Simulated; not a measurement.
Species: Tb4+. Configuration: [Xe] 4f7. Method: Dirac Kohn-Sham, BLYP, spin-unpolarised, spherical densities, finite nucleus; open shells fill j = l - 1/2 first; Fermi nuclear charge, rms radius 5.06 fm; computed with a radial shooting solver on a logarithmic mesh with Libxc functionals.

Unscreened Slater integrals over Kohn-Sham orbitals (eV). Large and small components are both included.

integral          value
F0(4f7/2,4f7/2)  31.972
F2(4f7/2,4f7/2)  15.251
F4(4f7/2,4f7/2)  9.5777
F6(4f7/2,4f7/2)  6.8928
F0(4f7/2,4f5/2)  32.146
F2(4f7/2,4f5/2)  15.337
F4(4f7/2,4f5/2)  9.6324
G2(4f7/2,4f5/2)  15.300
G4(4f7/2,4f5/2)  9.6104
G6(4f7/2,4f5/2)  6.9169
F0(4f7/2,5p3/2)  19.962
F2(4f7/2,5p3/2)  6.8258
G2(4f7/2,5p3/2)  3.3374
G4(4f7/2,5p3/2)  2.6365
F0(4f7/2,5p1/2)  20.886
G4(4f7/2,5p1/2)  3.0232
F0(4f5/2,4f5/2)  32.322
F2(4f5/2,4f5/2)  15.425
F4(4f5/2,4f5/2)  9.6890
F0(4f5/2,5p3/2)  20.002
F2(4f5/2,5p3/2)  6.7787
G2(4f5/2,5p3/2)  3.2689
G4(4f5/2,5p3/2)  2.5905
F0(4f5/2,5p1/2)  20.932
G2(4f5/2,5p1/2)  3.8105
F0(5p3/2,5p3/2)  16.588
F2(5p3/2,5p3/2)  8.9909
F0(5p3/2,5p1/2)  17.033
G2(5p3/2,5p1/2)  9.1314
F0(5p1/2,5p1/2)  17.530

Cost: the run behind this took 0.16 s on one thread (processor not recorded).
